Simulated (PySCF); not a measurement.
Open-shell species derived from `N#CC1=CC=N[SiH2]1`. All by UKS B3LYP (pcH-1 on C H N Si) in PySCF, non-relativistic with spin–orbit coupling as a perturbation, on GFN2-xTB geometries; isolated species, one conformer each; SCF stability not tested; the geometry of N#CC1=C[C]=N[SiH2]1 has an imaginary frequency at that level. Couplings are magnitudes for isotopes of over 50 % abundance, averaged over nuclei equivalent by connectivity (but not across a short bond from an atom whose three angles sum to over 350°); populations are Mulliken's. Couplings are sensitive to structure, and on GFN2-xTB geometries they can be far from those on DFT ones, by a factor of two or more for some ions and for spin on atoms past the first row.

| species | change | ⟨S²⟩ | g1 | g2 | g3 | largest spin population on | largest couplings |
| --- | --- | --- | --- | --- | --- | --- | --- |
| N#CC1=[C]C=N[SiH2]1 | H removed from sp2 C | 0.763 | 2.0011 | 2.0013 | 2.0023 | carbon bonded to 2 C (0.94) | 2 × 1H 7 MHz, 1 × 1H 3 MHz |
| N#C[C+]1[CH]C=N[SiH2]1 (charge +1 and doublet state) | electron removed | 0.761 | 2.0017 | 2.0049 | 2.0062 | nitrogen bonded to C and Si (0.78) | 1 × 1H 124 MHz, 1 × 14N 87 MHz, 1 × 1H 5 MHz, 1 × 14N 2 MHz |
| N#CC1=C[C]=N[SiH2]1 | H removed from sp2 C | 0.754 | 1.9999 | 2.0017 | 2.0021 | carbon bonded to C and N (0.71) | 1 × 14N 91 MHz, 1 × 1H 5 MHz, 2 × 1H 2 MHz |

Predict the same entries for `N#CC1=CC=N[SiH]1` [radical] (H removed from Si).

⟨S²⟩: 0.758; g1: 2.0013; g2: 2.0022; g3: 2.0037; largest spin population on: silicon bonded to C, N and H (0.60); largest couplings: 1 × 1H 37 MHz, 1 × 1H 24 MHz, 1 × 1H 12 MHz, 1 × 14N 3 MHz, and 1 smaller. The largest Mulliken spin populations are on Si7 (+0.60), C5 (+0.28), C4 (+0.12) and C3 (+0.10). The positive populations add up to 1.16 and the negative ones to -0.16, together 2S = 1. The angles at Si7 add up to 360.0°, so it is planar; its axial dipolar tensor and the negative coupling of its proton fit spin in a p orbital normal to that plane. (Numbering: [N:1]#[C:2][C:3]1=[CH:4][CH:5]=[N:6][SiH:7]1 (hydrogens: H8 on C4; H9 on C5; H10 on Si7).)

Which has the highest and which the lowest g_iso, and which the widest g anisotropy?

Highest: N#C[C+]1[CH]C=N[SiH2]1 (charge +1 and doublet state) (2.0043, largest spin population on nitrogen bonded to C and Si). Lowest: N#CC1=C[C]=N[SiH2]1 (2.0012, largest spin population on carbon bonded to C and N). Widest: N#C[C+]1[CH]C=N[SiH2]1 (charge +1 and doublet state), g3 − g1 = 0.0045, which alone would spread the powder pattern at 94 GHz over 7.5 mT.

How many first-order lines does each doublet give under fast tumbling, over what width, and where is its centre at 9.5 GHz?

| species | lines | width (mT) | centre (mT) |
| --- | --- | --- | --- |
| N#CC1=CC=N[SiH]1 | 72 | 2.9 | 338.97 |
| N#CC1=[C]C=N[SiH2]1 | 6 | 0.6 | 339.11 |
| N#C[C+]1[CH]C=N[SiH2]1 (charge +1 and doublet state) | 36 | 10.9 | 338.65 |
| N#CC1=C[C]=N[SiH2]1 | 18 | 6.9 | 339.17 |

Splittings under 0.05 mT aren't counted.

The drawing needn't show where the spin sits: the atom drawn as the radical centre holds a spin population of 0.09 in N#C[C+]1[CH]C=N[SiH2]1 (charge +1 and doublet state).

Run times: 4 timed runs behind this (inputs of 10 to 11 atoms) took 30 to 56 s of wall time each, on one thread of various Arm Neoverse and Intel Xeon processors. The hosts were shared with other jobs.
